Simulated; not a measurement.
## Molecular dynamics of CH₂FGeN

The input (input.yaml):

```yaml
crystal:
  periodic: [false, false, false]
  atoms:
    - { symbol: F, position_ang: [1.907981, -1.149659, 0.091795] }
    - { symbol: Ge, position_ang: [1.426967, 0.175998, -0.990486] }
    - { symbol: C, position_ang: [-1.284281, 0.542131, 0.954061] }
    - { symbol: "N", position_ang: [-0.459024, 0.366651, 0.172603] }
    - { symbol: H, position_ang: [0.507208, -0.708774, -1.968634] }
    - { symbol: H, position_ang: [-2.056751, 0.709452, 1.694362] }
basis:
  gaussian: { orbitals: def2-SVP }
hamiltonian:
  xc: pbe0
  dispersion: d4
md:
  timestep: 0.5
  n_steps: 100
  ensemble: nve
  temperature: 300.0
  initial_velocities: maxwell_boltzmann
  seed: 586778
```

Launched with:

```bash
$ dft run input.yaml --threads 1 --pin off --max-ram 2048MiB --backend cpu --events-out ev --progress --plain --runs-dir out
```

It starts from a partly relaxed structure (largest force component 0.10 eV/Å).

Output, in part (one step line in 2, the closing report, with atoms numbered from 0):

```
md step     0: t =     0.00 fs  T =   300.0 K  F+E_penalty+E_count = -61769.91755280 eV  E_kin = 0.155112 eV  conserved = -61769.76244080 eV  (27 SCF iters)
md step     2: t =     1.00 fs  T =   265.3 K  F+E_penalty+E_count = -61769.89911100 eV  E_kin = 0.137155 eV  conserved = -61769.76195577 eV  (34 SCF iters)
md step     4: t =     2.00 fs  T =   213.2 K  F+E_penalty+E_count = -61769.87162725 eV  E_kin = 0.110216 eV  conserved = -61769.76141116 eV  (26 SCF iters)
md step     6: t =     3.00 fs  T =   203.6 K  F+E_penalty+E_count = -61769.86668157 eV  E_kin = 0.105269 eV  conserved = -61769.76141212 eV  (25 SCF iters)
md step     8: t =     4.00 fs  T =   236.5 K  F+E_penalty+E_count = -61769.88422455 eV  E_kin = 0.122272 eV  conserved = -61769.76195245 eV  (24 SCF iters)
md step    10: t =     5.00 fs  T =   252.7 K  F+E_penalty+E_count = -61769.89306720 eV  E_kin = 0.130658 eV  conserved = -61769.76240908 eV  (34 SCF iters)
md step    12: t =     6.00 fs  T =   207.6 K  F+E_penalty+E_count = -61769.86933669 eV  E_kin = 0.107324 eV  conserved = -61769.76201303 eV  (34 SCF iters)
md step    14: t =     7.00 fs  T =   146.8 K  F+E_penalty+E_count = -61769.83712961 eV  E_kin = 0.075881 eV  conserved = -61769.76124833 eV  (24 SCF iters)
md step    16: t =     8.00 fs  T =   146.9 K  F+E_penalty+E_count = -61769.83744596 eV  E_kin = 0.075936 eV  conserved = -61769.76151015 eV  (25 SCF iters)
md step    18: t =     9.00 fs  T =   182.6 K  F+E_penalty+E_count = -61769.85668314 eV  E_kin = 0.094416 eV  conserved = -61769.76226666 eV  (34 SCF iters)
md step    20: t =    10.00 fs  T =   175.3 K  F+E_penalty+E_count = -61769.85289116 eV  E_kin = 0.090657 eV  conserved = -61769.76223415 eV  (34 SCF iters)
md step    22: t =    11.00 fs  T =   122.5 K  F+E_penalty+E_count = -61769.82499219 eV  E_kin = 0.063348 eV  conserved = -61769.76164381 eV  (26 SCF iters)
md step    24: t =    12.00 fs  T =    85.9 K  F+E_penalty+E_count = -61769.80571130 eV  E_kin = 0.044427 eV  conserved = -61769.76128408 eV  (25 SCF iters)
md step    26: t =    13.00 fs  T =   105.6 K  F+E_penalty+E_count = -61769.81614111 eV  E_kin = 0.054624 eV  conserved = -61769.76151669 eV  (25 SCF iters)
md step    28: t =    14.00 fs  T =   155.5 K  F+E_penalty+E_count = -61769.84252162 eV  E_kin = 0.080396 eV  conserved = -61769.76212605 eV  (33 SCF iters)
md step    30: t =    15.00 fs  T =   170.7 K  F+E_penalty+E_count = -61769.85058623 eV  E_kin = 0.088235 eV  conserved = -61769.76235087 eV  (34 SCF iters)
md step    32: t =    16.00 fs  T =   133.6 K  F+E_penalty+E_count = -61769.83075773 eV  E_kin = 0.069081 eV  conserved = -61769.76167711 eV  (34 SCF iters)
md step    34: t =    17.00 fs  T =   116.5 K  F+E_penalty+E_count = -61769.82143648 eV  E_kin = 0.060253 eV  conserved = -61769.76118323 eV  (25 SCF iters)
md step    36: t =    18.00 fs  T =   167.7 K  F+E_penalty+E_count = -61769.84854116 eV  E_kin = 0.086694 eV  conserved = -61769.76184685 eV  (26 SCF iters)
md step    38: t =    19.00 fs  T =   221.1 K  F+E_penalty+E_count = -61769.87675091 eV  E_kin = 0.114334 eV  conserved = -61769.76241681 eV  (33 SCF iters)
md step    40: t =    20.00 fs  T =   213.8 K  F+E_penalty+E_count = -61769.87263050 eV  E_kin = 0.110560 eV  conserved = -61769.76207043 eV  (33 SCF iters)
md step    42: t =    21.00 fs  T =   176.9 K  F+E_penalty+E_count = -61769.85292180 eV  E_kin = 0.091441 eV  conserved = -61769.76148086 eV  (26 SCF iters)
md step    44: t =    22.00 fs  T =   173.8 K  F+E_penalty+E_count = -61769.85120401 eV  E_kin = 0.089852 eV  conserved = -61769.76135166 eV  (25 SCF iters)
md step    46: t =    23.00 fs  T =   219.3 K  F+E_penalty+E_count = -61769.87517735 eV  E_kin = 0.113380 eV  conserved = -61769.76179767 eV  (34 SCF iters)
md step    48: t =    24.00 fs  T =   263.9 K  F+E_penalty+E_count = -61769.89881355 eV  E_kin = 0.136460 eV  conserved = -61769.76235371 eV  (34 SCF iters)
md step    50: t =    25.00 fs  T =   250.6 K  F+E_penalty+E_count = -61769.89180232 eV  E_kin = 0.129578 eV  conserved = -61769.76222416 eV  (34 SCF iters)
md step    52: t =    26.00 fs  T =   198.6 K  F+E_penalty+E_count = -61769.86412603 eV  E_kin = 0.102694 eV  conserved = -61769.76143242 eV  (34 SCF iters)
md step    54: t =    27.00 fs  T =   189.1 K  F+E_penalty+E_count = -61769.85915249 eV  E_kin = 0.097789 eV  conserved = -61769.76136339 eV  (25 SCF iters)
md step    56: t =    28.00 fs  T =   228.9 K  F+E_penalty+E_count = -61769.88051419 eV  E_kin = 0.118362 eV  conserved = -61769.76215216 eV  (34 SCF iters)
md step    58: t =    29.00 fs  T =   238.1 K  F+E_penalty+E_count = -61769.88550489 eV  E_kin = 0.123127 eV  conserved = -61769.76237793 eV  (28 SCF iters)
md step    60: t =    30.00 fs  T =   188.1 K  F+E_penalty+E_count = -61769.85907597 eV  E_kin = 0.097236 eV  conserved = -61769.76184025 eV  (34 SCF iters)
md step    62: t =    31.00 fs  T =   133.1 K  F+E_penalty+E_count = -61769.83018311 eV  E_kin = 0.068837 eV  conserved = -61769.76134584 eV  (26 SCF iters)
md step    64: t =    32.00 fs  T =   127.8 K  F+E_penalty+E_count = -61769.82753056 eV  E_kin = 0.066100 eV  conserved = -61769.76143048 eV  (25 SCF iters)
md step    66: t =    33.00 fs  T =   162.7 K  F+E_penalty+E_count = -61769.84613475 eV  E_kin = 0.084124 eV  conserved = -61769.76201078 eV  (26 SCF iters)
md step    68: t =    34.00 fs  T =   175.0 K  F+E_penalty+E_count = -61769.85286701 eV  E_kin = 0.090470 eV  conserved = -61769.76239726 eV  (33 SCF iters)
md step    70: t =    35.00 fs  T =   128.7 K  F+E_penalty+E_count = -61769.82840603 eV  E_kin = 0.066518 eV  conserved = -61769.76188769 eV  (34 SCF iters)
md step    72: t =    36.00 fs  T =    80.7 K  F+E_penalty+E_count = -61769.80292625 eV  E_kin = 0.041732 eV  conserved = -61769.76119426 eV  (25 SCF iters)
md step    74: t =    37.00 fs  T =   100.2 K  F+E_penalty+E_count = -61769.81342670 eV  E_kin = 0.051816 eV  conserved = -61769.76161091 eV  (25 SCF iters)
md step    76: t =    38.00 fs  T =   146.4 K  F+E_penalty+E_count = -61769.83801103 eV  E_kin = 0.075692 eV  conserved = -61769.76231870 eV  (34 SCF iters)
md step    78: t =    39.00 fs  T =   144.2 K  F+E_penalty+E_count = -61769.83672096 eV  E_kin = 0.074548 eV  conserved = -61769.76217334 eV  (27 SCF iters)
md step    80: t =    40.00 fs  T =   102.9 K  F+E_penalty+E_count = -61769.81480688 eV  E_kin = 0.053228 eV  conserved = -61769.76157840 eV  (25 SCF iters)
md step    82: t =    41.00 fs  T =    85.8 K  F+E_penalty+E_count = -61769.80564551 eV  E_kin = 0.044348 eV  conserved = -61769.76129789 eV  (25 SCF iters)
md step    84: t =    42.00 fs  T =   124.0 K  F+E_penalty+E_count = -61769.82574532 eV  E_kin = 0.064132 eV  conserved = -61769.76161305 eV  (25 SCF iters)
md step    86: t =    43.00 fs  T =   182.2 K  F+E_penalty+E_count = -61769.85644125 eV  E_kin = 0.094211 eV  conserved = -61769.76223069 eV  (34 SCF iters)
md step    88: t =    44.00 fs  T =   194.8 K  F+E_penalty+E_count = -61769.86310028 eV  E_kin = 0.100743 eV  conserved = -61769.76235726 eV  (33 SCF iters)
md step    90: t =    45.00 fs  T =   154.5 K  F+E_penalty+E_count = -61769.84148318 eV  E_kin = 0.079865 eV  conserved = -61769.76161770 eV  (33 SCF iters)
md step    92: t =    46.00 fs  T =   138.5 K  F+E_penalty+E_count = -61769.83282562 eV  E_kin = 0.071585 eV  conserved = -61769.76124039 eV  (25 SCF iters)
md step    94: t =    47.00 fs  T =   183.5 K  F+E_penalty+E_count = -61769.85686026 eV  E_kin = 0.094897 eV  conserved = -61769.76196364 eV  (26 SCF iters)
md step    96: t =    48.00 fs  T =   218.2 K  F+E_penalty+E_count = -61769.87521570 eV  E_kin = 0.112798 eV  conserved = -61769.76241784 eV  (33 SCF iters)
md step    98: t =    49.00 fs  T =   191.1 K  F+E_penalty+E_count = -61769.86078113 eV  E_kin = 0.098790 eV  conserved = -61769.76199135 eV  (33 SCF iters)
md step   100: t =    50.00 fs  T =   143.0 K  F+E_penalty+E_count = -61769.83535181 eV  E_kin = 0.073919 eV  conserved = -61769.76143294 eV  (28 SCF iters)
Total energy: -61769.83537505 eV, -2269.9995809351 hartree
Atom 0 at     2.020504    -1.172364     0.007903 Å, force     0.118004    -0.011072     0.153506 eV/Å
Atom 1 at     1.441566     0.162840    -0.993592 Å, force    -0.518082    -0.252832    -0.049775 eV/Å
Atom 2 at    -1.457080     0.621585     0.922109 Å, force    -2.178102     0.307198     1.014599 eV/Å
Atom 3 at    -0.501356     0.395073     0.335407 Å, force     0.966781    -0.079959    -0.445763 eV/Å
Atom 4 at     0.364430    -0.764354    -1.791975 Å, force     0.206877     0.233151    -0.049719 eV/Å
Atom 5 at    -2.439402     0.799323     1.441059 Å, force     1.404522    -0.196486    -0.622847 eV/Å
Dipole moment:    -1.018998     0.500748     0.380266 e Å
```

All steps were run. The conserved energy stayed within 0.21 meV per atom of its start (net change 0.17 meV per atom), so the integration is sound. A run of 0.05 ps of so small a system gives no equilibrium averages.

The same pairs are bonded in the first frame and the last. Pairs count as bonded within 1.25 times the sum of covalent radii (0.12 Å more for H–H).

Last frame:

```xyz
6
Properties=species:S:1:pos:R:3
F 2.021 -1.172 0.008
Ge 1.442 0.163 -0.994
C -1.457 0.622 0.922
N -0.501 0.395 0.335
H 0.364 -0.764 -1.792
H -2.439 0.799 1.441
```

Run time: 5.1 min on 1 thread of Arm Neoverse V1, with other jobs on the host, peak memory 0.17 GiB.
